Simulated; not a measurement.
def2 core potentials replace the inner electrons of Sn.

Species: [(C2H5Sn)12O14(OH)6]2+ (charge 2, multiplicity 1).

Q: Give a relaxed geometry from the program with PBE-D3(BJ)/def2-SVP.

A: One answer among several that fit: the end point of this relaxation, one of several conformers.
Distances (Å; the Sn–Sn entries are non-bonded contacts across bridging oxygens, the rest are bonds): Sn1–Sn2 3.297, Sn1–Sn6 3.298, Sn1–O7 2.159, Sn1–O12 2.134, Sn1–O20 2.086, Sn1–O25 2.094, Sn1–C33 2.161, Sn2–Sn3 3.291, Sn2–O7 2.082, Sn2–O8 2.098, Sn2–O20 2.140, Sn2–O21 2.141, Sn2–C40 2.162, Sn3–Sn4 3.293, Sn3–O8 2.139, Sn3–O9 2.139, Sn3–O21 2.089, Sn3–O22 2.092, Sn3–C47 2.163, Sn4–Sn5 3.294, Sn4–O9 2.099, Sn4–O10 2.081, Sn4–O22 2.137, Sn4–O23 2.147, Sn4–C54 2.162, Sn5–Sn6 3.294, Sn5–O10 2.155, Sn5–O11 2.131, Sn5–O23 2.089, Sn5–O24 2.094, Sn5–C61 2.162, Sn6–O11 2.091, Sn6–O12 2.094, Sn6–O24 2.148, Sn6–O25 2.140, Sn6–C68 2.162, O7–Sn13 2.163, O8–Sn14 2.163, O9–Sn14 2.165, O10–Sn15 2.165, O11–Sn15 2.147, O12–Sn13 2.147, Sn13–O16 2.131, Sn13–O17 2.192, Sn13–O19 2.198, Sn13–C75 2.173, Sn14–O16 2.131, Sn14–O17 2.184, Sn14–O18 2.185, Sn14–C82 2.175, Sn15–O16 2.130, Sn15–O18 2.190, Sn15–O19 2.195, Sn15–C89 2.173, O17–H96 0.976, O18–H97 0.976, O19–H98 0.977, O20–Sn26 2.148, O21–Sn26 2.163, O22–Sn27 2.159 (the first ones only). Angles (°): Sn2–Sn1–Sn6 118.5, Sn2–Sn1–O7 38.2, Sn2–Sn1–O12 106.3, Sn2–Sn1–O20 39.3, Sn2–Sn1–O25 121.3, Sn2–Sn1–C33 117.4, Sn6–Sn1–O7 107.3, Sn6–Sn1–O12 38.3, Sn6–Sn1–O20 121.1, Sn6–Sn1–O25 39.3, Sn6–Sn1–C33 122.5, O7–Sn1–O12 77.4, O7–Sn1–O20 77.3, O7–Sn1–O25 136.7, O7–Sn1–C33 108.1, O12–Sn1–O20 135.6, O12–Sn1–O25 77.5, O12–Sn1–C33 112.4, O20–Sn1–O25 97.4, O20–Sn1–C33 109.9, O25–Sn1–C33 113.8, Sn1–Sn2–Sn3 118.7, Sn1–Sn2–O7 39.8, Sn1–Sn2–O8 121.7, Sn1–Sn2–O20 38.2, Sn1–Sn2–O21 106.8, Sn1–Sn2–C40 122.5, Sn3–Sn2–O7 121.4, Sn3–Sn2–O8 39.5, Sn3–Sn2–O20 107.1, Sn3–Sn2–O21 38.4, Sn3–Sn2–C40 117.2, O7–Sn2–O8 97.5, O7–Sn2–O20 77.8, O7–Sn2–O21 136.7, O7–Sn2–C40 113.7, O8–Sn2–O20 136.9, O8–Sn2–O21 77.7, O8–Sn2–C40 109.3, O20–Sn2–O21 77.5, O20–Sn2–C40 111.7, O21–Sn2–C40 108.3, Sn2–Sn3–Sn4 118.4, Sn2–Sn3–O8 38.6, Sn2–Sn3–O9 107.3, Sn2–Sn3–O21 39.5, Sn2–Sn3–O22 120.5, Sn2–Sn3–C47 121.0, Sn4–Sn3–O8 107.4, Sn4–Sn3–O9 38.6, Sn4–Sn3–O21 120.5, Sn4–Sn3–O22 39.4, Sn4–Sn3–C47 120.5, O8–Sn3–O9 77.9, O8–Sn3–O21 77.9, O8–Sn3–O22 136.6, O8–Sn3–C47 115.5, O9–Sn3–O21 136.6, O9–Sn3–O22 77.8, O9–Sn3–C47 115.2 (the first ones only).
